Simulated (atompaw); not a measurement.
Scattering properties, PAW (atompaw) potential for samarium

atompaw 4.2.0.5 input, output lines left out:

```
Sm 62
GGA-PBESOL scalarrelativistic loggrid 2001 logderivrange -6 5 276
6 6 5 4 0 0
6 0 1
6 1 0
5 2 0
4 3 6
0 0 0
c
c
c
c
v
v
c
c
c
v
v
c
c
v
v
3
2.95 2.85 2.50 1.85
n
n
y
1.3
n
y
2.2
n
custom rrkj vanderbiltortho besselshape
bessel
2.25
2.40
2.50
2.95
2.95
2.95
1.50
1.50
```

The phase is arctan(r·u′/u) with u = r·R(r), unwrapped; energies in Ry, scanned from -6 to 5 Ry. A pole is an energy at which the radial function vanishes at the test radius. The pseudo phase is shifted by a multiple of π to meet the all-electron one at the reference energy, and phase errors are pseudo minus all-electron; the curves can meet again beyond the range given. Levels narrower than the energy grid can be missing from the lists of poles.

| channel | radius (bohr) | reference energy (Ry) | poles, all-electron | poles, pseudo | unbroken range about the reference energy with phases within 0.05 rad | phase error 1 Ry above the reference energy (rad) |
| --- | --- | --- | --- | --- | --- | --- |
| s | 2.96 | -0.62 | -3.57, 2.17 | -3.57, 2.10 | below 3.8 | -0.002 |
| p | 2.96 | -0.39 | -1.98, 3.45 | -1.98, 2.93 | below 0.7 | -0.040 |
| d | 2.96 | -0.53 | 0.26 | 0.26 | below 2.4 | -0.001 |
| f | 2.96 | -0.63 | -0.59, 2.97 | -0.59, 2.98 | below 4.6 | +0.006 |

Phases in the p channel:

```csv
E (Ry),all-electron,pseudo
-6.00,1.417,1.416
-5.52,1.408,1.407
-5.04,1.397,1.397
-4.56,1.384,1.383
-4.08,1.366,1.365
-3.60,1.341,1.339
-3.12,1.295,1.294
-2.64,1.160,1.158
-2.16,-1.284,-1.284
-1.68,-1.706,-1.707
-1.20,-1.802,-1.803
-0.72,-1.893,-1.893
-0.24,-2.038,-2.038
0.24,-2.382,-2.388
0.72,-3.370,-3.421
1.20,-4.184,-4.228
1.68,-4.452,-4.487
2.16,-4.571,-4.605
2.64,-4.639,-4.678
3.12,-4.686,-4.734
3.60,-4.723,-4.787
4.08,-4.756,-4.851
4.56,-4.789,-4.950
```

Time and hardware: the atompaw run behind this took 24 s (wall time) on one thread (processor not recorded).
